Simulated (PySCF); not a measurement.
Several orderings of computed values.

Species are written as SMILES; each is one conformer at its optimised geometry, gas phase, non-relativistic unless stated. Electronic properties by PySCF.

Dipoles, sizes and rotational constants follow the conformer. The torsions of the flexible species, by atom-mapped SMILES:
- `[CH2:1]=[CH:2][SiH2:3][C@:4]([CH3:5])([Cl:6])[CH2:7][C:8]#[N:9]`: C1–C2–Si3–C4 101°, C2–Si3–C4–C5 -178°, Si3–C4–C7–C8 -63°
- `[CH3:1][CH2:2][C@H:3]([F:4])[CH2:5][O:6][CH3:7]`: C1–C2–C3–F4 -61°, C2–C3–C5–O6 -155°, C3–C5–O6–C7 -73°
- `[CH3:1][CH:2]([CH3:3])[CH2:4][Cl:5]`: C1–C2–C4–Cl5 65°
- `[CH2:1]=[CH:2][C@H:3]([CH3:4])/[CH:5]=[CH:6]/[C:7]#[N:8]`: C1–C2–C3–C4 -122°, C2–C3–C5–C6 -116°
- `[CH3:1][O:2]/[C:3]([CH3:4])=[CH:5]/[CH2:6][O:7][C:8]([F:9])([F:10])[F:11]`: C1–O2–C3–C4 -177°, C3–C5–C6–O7 72°, C5–C6–O7–C8 66°, C6–O7–C8–F9 54°
- `[CH3:1][CH:2][SiH2:3][SiH2:4][SiH2:5][SiH3:6]`: C1–C2–Si3–Si4 77°, C2–Si3–Si4–Si5 -173°, Si3–Si4–Si5–Si6 57°
- `[CH3:1][P@:2](=[O:3])([O-:4])[c:5]1[cH:6][cH:7][cH:8][o:9]1`: C1–P2–C5–C6 -144°

The conformers of `O=P1(CO)CCOCC1` and `C=CP1(=S)CCSCC1` aren't listed.

Problem. Rank by HOMO energy, highest first (PBE0/pcSseg-1 at GFN2-xTB geometries).
A. `C=C[SiH2][C@](C)(Cl)CC#N`
B. `O=P1(CO)CCOCC1`
C. `P1(CCSCC1)(C=C)=S`
D. `CC(C)CCl`
E. `CC[C@H](F)COC`
F. `CC=C1CC(C#N)C1`

Solution. C (-6.57 eV), F (-7.20 eV), E (-7.32 eV), B (-7.51 eV), A (-8.11 eV), D (-8.30 eV).

Problem. Give the two extremes of that set in hartree.

Solution. `CC(C)CCl`: -0.305 Eh; `C=CP1(=S)CCSCC1`: -0.241 Eh.

Problem. Rank by dipole moment, highest first (PBE0/pcSseg-1 at GFN2-xTB geometries).
A. `CC[C@H](F)COC`
B. `FC(F)(OC/C=C(/OC)C)F`
C. `C=C[C@H](C)/C=C/C#N`
D. `CC(C)CCl`
E. `C(C[C@@](C)(Cl)[SiH2]C=C)#N`
F. `CC=C1CC(C#N)C1`

Solution. C (4.77 D), F (4.31 D), B (3.15 D), D (2.15 D), E (1.80 D), A (0.93 D).

Problem. Rank by smallest rotational constant, lowest first (GFN2-xTB).
A. `C[CH][SiH2][SiH2][SiH2][SiH3]` [radical]
B. `CO/C(C)=C/COC(F)(F)F`
C. `CC=C1CC(C#N)C1`
D. `CC(C)CCl`
E. `C[P@](=O)([O-])c1ccco1`

Solution. A (0.502 GHz), B (0.562 GHz), E (0.918 GHz), C (0.993 GHz), D (1.821 GHz).

Problem. Rank by HOMO–LUMO gap, highest first (PBE0/pcSseg-1 at GFN2-xTB geometries).
A. `CC(C)CCl`
B. `CO/C(C)=C/COC(F)(F)F`
C. `C=C[SiH2][C@](C)(Cl)CC#N`
D. `CC[C@H](F)COC`
E. `C=CP1(=S)CCSCC1`
F. `CC=C1CC(C#N)C1`
G. `C=C[C@H](C)/C=C/C#N`
H. `O=P1(CO)CCOCC1`

Solution. A (9.20 eV), D (8.91 eV), H (8.28 eV), C (7.30 eV), F (7.17 eV), B (7.00 eV), G (6.38 eV), E (5.72 eV).

Time and hardware: 10 timed runs behind this (inputs of 14 to 20 atoms) needed 12 s to 4.6 min of wall time each (median 42 s), on one thread of Arm Neoverse V1 or Intel Xeon at 2.5 GHz (where recorded). Some hosts were shared with other jobs.
